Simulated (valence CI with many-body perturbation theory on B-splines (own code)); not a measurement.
## The 105-electron sequence from Db to Og13+

Method: configuration interaction combined with many-body perturbation theory (CI+MBPT): five valence electrons over a frozen Dirac-Fock core [Rn] 5f14, radial functions for each j: 7 s, 7 p, 8 d, 6 f, 4 g, 1 h, with the one-electron correlation potential Σ1, the two-electron term Σ2, the three-electron term Σ3, Breit, model QED; selected CI, second order for the rest, scaled by the run's own slope (own B-spline code, finite nucleus). Basis and details of the method differ along the sequence, and some ions are missing.

Excitation energies in eV above the lowest level of each ion. Labels name the leading LS component, so a column can jump where levels mix; a blank means that no level of the computed list carries the label, and where several do, the lowest of them is shown. The ionisation energies from NIST are mostly theoretical or semi-empirical. By estimate, terms of the open shell hold to 2 to 4 % up to charges of about 25 and to about 1 % beyond; near the neutral end and where shells cross, configurations can be misplaced by 0.1 to 0.6 eV.

| Ion | Lowest level | IE (eV) | IE, NIST (eV) | 6d5 6S_5/2 | 6d5 4G_7/2 | 6d5 4D_3/2 | 6d5 4G_9/2 | 6d5 2D_3/2 | 6d5 4D_7/2 | 6d5 4D_1/2 |
| --- | --- | --- | --- | --- | --- | --- | --- | --- | --- | --- |
| Db | 6d3 7s2 4F_3/2 | 7.0567 | 6.8 ± 0.5 |  |  |  |  |  |  |  |
| Sg+ | 6d3 7s2 4F_3/2 | 16.713 | 17.1 ± 0.5 |  |  |  |  |  |  |  |
| Bh2+ | 6d4 7s 6D_1/2 | 26.583 | 26.7 ± 0.5 | 3.452 |  |  |  |  |  |  |
| Hs3+ | 6d4 7s 6D_1/2 | 37.616 | 37.7 ± 0.5 | 0.6687 | 2.957 | 4.331 | 3.491 |  | 4.098 | 4.172 |
| Ds5+ | 6d5 6S_5/2 | 66.015 | 65 ± 2 | 0 | 3.289 | 3.225 | 3.921 | 5.330 | 5.835 | 6.016 |
| Rg6+ | 6d5 4P_5/2 | 82.327 |  | 2.458 | 3.798 | 3.819 | 4.489 | 6.258 | 6.918 | 7.281 |
| Cn7+ | 6d5 4P_5/2 | 99.725 |  | 2.917 | 4.345 | 4.411 | 5.092 | 7.148 | 8.038 | 8.055 |
| Fl9+ | 6d5 4P_5/2 | 137.59 |  | 3.994 | 5.561 | 5.682 | 6.412 | 8.933 | 10.50 | 11.04 |
| Mc10+ | 6d5 4P_5/2 | 157.99 |  | 4.608 | 6.233 | 6.373 | 7.132 | 9.854 | 11.85 | 12.46 |
| Lv11+ | 6d5 4P_5/2 | 179.34 |  | 5.269 | 6.948 | 7.105 | 7.893 | 10.80 | 13.28 | 13.95 |
| Ts12+ | 6d5 4P_5/2 | 201.61 |  | 5.978 | 7.707 | 7.878 | 15.30 | 11.78 | 14.80 | 15.52 |
| Og13+ | 6d5 4P_5/2 | 224.79 |  | 6.734 | 8.509 | 8.694 | 16.92 | 12.79 | 16.41 | 17.17 |

Problem. Does the computed ground configuration or its J change in this range?

Solution. Yes, from 6d3 7s2 4F_3/2 in Sg+ to 6d4 7s 6D_1/2 in Bh2+; from 6d4 7s 6D_1/2 in Hs3+ to 6d5 6S_5/2 in Ds5+.

Shares of the ionisation energy in eV, for some of the ions:

```tsv
Ion	Σ1	Σ2	Σ3	Breit	QED
Db	0.629	0.0387	-0.0241	0.00907	0.0182
Bh2+	0.877	-0.0192	-0.0679	-0.0189	-0.0397
Ds5+	1.23	0.867	-0.0275	0.0209	0.00754
Cn7+	1.41	1.04	-0.0261	0.0127	0.0110
Mc10+	1.60	1.23	-0.0240	-0.00932	0.0157
Ts12+	1.69	1.33	-0.0247	-0.0277	0.0181
```

Cost: 12 timed runs behind this took 7.7 to 18 min of wall time each (median 12 min), on one thread of Intel Xeon 6975P-C (Granite Rapids) or Intel Xeon at 2.3 GHz. The hosts were shared with other jobs, which can slow a run.
